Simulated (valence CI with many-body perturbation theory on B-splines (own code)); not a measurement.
**Md38+: magnetic and hyperfine properties of the levels**

Calculated by relativistic CI+MBPT: three valence electrons over a frozen Dirac-Fock core [Kr] 4d10 4f14, a basis of 11 s, 11 p, 9 d, 7 f, 5 g, 2 h, 1 i functions for each j, with the one-electron correlation potential Σ1 (screened to all orders), the two-electron term Σ2, the three-electron term Σ3, Breit, model QED; selected single and double excitations, second order for the rest (own B-spline code, finite nucleus).

No measured spectrum was set against this ion. As an estimate, large intervals hold to a few tenths of a per cent, small ones and those within an open d or f shell to about a per cent. The list stops below the first excitations out of the core.

A/g_I is the dipole constant over the nuclear g factor μ/I (μ in nuclear magnetons, uniformly magnetised nucleus), B/Q the quadrupole constant per barn. Both hold the static response of the core; the bare values leave it out. Large factors of s and p1/2 electrons are usually good to 5 to 10 %; those of open d and f shells near neutrality can be off by tens of per cent, and small factors of p3/2, d and f electrons come from cancelling terms and can be off by a factor of two or in sign, in half-filled shells by more. B is blank for J = 1/2, where it vanishes, and for nearly pure S terms. Energies count from the lowest level.

Levels are named by their leading jj configuration (3d3/2^4 stands for four electrons in 3d with j = 3/2), which in mixed levels can hold well under half, so a name can repeat and another be missing. Letters in brackets count levels of one name in rising energy.

| Level | E (eV) | g | A/g_I (MHz) | A/g_I bare | B/Q (MHz/b) | B/Q bare |
| --- | --- | --- | --- | --- | --- | --- |
| (5s^2 5p1/2) J=1/2 | 0.00 | 0.660 | 976000 | 941000 |  |  |
| (5s 5p1/2^2) J=1/2 | 87.09 | 2.100 | 2660000 | 2560000 |  |  |
| (5s^2 5p3/2) J=3/2 | 135.25 | 1.330 | 50000 | 46100 | 118000 | 113000 |
| (5s 5p1/2 5p3/2) J=3/2 [a] | 212.22 | 1.639 | 541000 | 518000 | 96800 | 92200 |
| (5s 5p1/2 5p3/2) J=5/2 | 218.61 | 1.345 | 757000 | 727000 | 92700 | 88300 |
| (5s 5p1/2 5p3/2) J=3/2 [b] | 226.65 | 1.011 | 37800 | 34700 | 66700 | 63700 |
| (5s 5p1/2 5p3/2) J=1/2 | 227.37 | 1.279 | -1100000 | -1060000 |  |  |

The calculation behind this took 73 s of wall time on one thread of Arm Neoverse V2. The host was shared with other jobs.
